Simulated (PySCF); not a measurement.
## H$_{3}$BSi (charge 0, multiplicity 1)

Calculation: PBE0-D3(BJ)/def2-TZVP (PySCF 2.14.0). In this run the bonds changed from the drawn structure B[SiH].

HOMO: -6.76 eV
dipole moment: 0.28 D
LUMO: -1.49 eV
HOMO–LUMO gap: 5.27 eV
total energy: -315.9187 Ha
cost: very roughly 7 core-seconds

Bonded distances (Å): B1–Si2 1.818, B1–H3 1.184, B1–H4 1.317, B1–H5 1.316. Bond angles (°): Si2–B1–H3 178.0, Si2–B1–H4 64.0, Si2–B1–H5 64.0, H3–B1–H4 117.2, H3–B1–H5 117.2, H4–B1–H5 91.3.
